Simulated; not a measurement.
N, 7 electrons, occupied as [He] 2s2 2p2.75 3s0.25 (fractional occupations, a model configuration).

All-electron calculation, non-relativistic Kohn-Sham, PBE, spin-polarised, spherical densities, point nucleus; open shells are filled with parallel spins first. Program: a radial shooting solver on a logarithmic mesh with Libxc functionals.

Energy parts (eV):
| part | energy |
|---|---|
| total | -1481.883 |
| kinetic | 1477.814 |
| electron-nucleus | -3472.657 |
| Hartree | 693.178 |
| exchange-correlation | -180.218 |

Orbitals (lengths in bohr, moments of r in powers of bohr; <r^-3> diverges for s and p1/2; r(90%) holds 90 % of the orbital's charge):
[
 {"orbital": "1s up", "occ.": "1", "eigenvalue (eV)": "-386.6696", "<r^4>": "0.01358", "<1/r>": "6.625", "r(90%)": "0.413", "<r^-3>": "-"},
 {"orbital": "1s down", "occ.": "1", "eigenvalue (eV)": "-385.1899", "<r^4>": "0.01335", "<1/r>": "6.640", "r(90%)": "0.412", "<r^-3>": "-"},
 {"orbital": "2s up", "occ.": "1", "eigenvalue (eV)": "-21.9131", "<r^4>": "7.813", "<1/r>": "1.127", "r(90%)": "2.05", "<r^-3>": "-"},
 {"orbital": "2s down", "occ.": "1", "eigenvalue (eV)": "-17.4938", "<r^4>": "9.662", "<1/r>": "1.086", "r(90%)": "2.16", "<r^-3>": "-"},
 {"orbital": "2p up", "occ.": "2.75", "eigenvalue (eV)": "-10.2921", "<r^4>": "15.47", "<1/r>": "0.9828", "r(90%)": "2.38", "<r^-3>": "3.396"},
 {"orbital": "2p down", "occ.": "0", "eigenvalue (eV)": "-6.1742", "<r^4>": "26.66", "<1/r>": "0.9144", "r(90%)": "2.71", "<r^-3>": "2.984"},
 {"orbital": "3s up", "occ.": "0.25", "eigenvalue (eV)": "-1.1308", "<r^4>": "5315", "<1/r>": "0.1964", "r(90%)": "10.6", "<r^-3>": "-"},
 {"orbital": "3p up", "occ.": "0", "eigenvalue (eV)": "-0.3701", "<r^4>": "31130", "<1/r>": "0.1199", "r(90%)": "16.5", "<r^-3>": "0.04547"}
]

The highest occupied level is 3s up at -1.131 eV. The configuration is held as typed, so some empty levels lie below it. The spin density at the nucleus is 0.0255 e/bohr^3 (1s -0.4259, 2s 0.4053, 3s 0.0461), a Fermi contact field of 1.34 T. The density falls to 0.001 e/bohr^3 at r = 3.39 bohr. The electron density at the nucleus is 207.4 e/bohr^3. Virial ratio -V/T = 2.00275. Summed over all electrons, <r^2> = 24.65 bohr^2, which gives a Langevin (diamagnetic) susceptibility term of -19.5 x 10^-6 cm^3/mol.

Time and hardware: the run behind this took 0.1 s on one thread (processor not recorded).
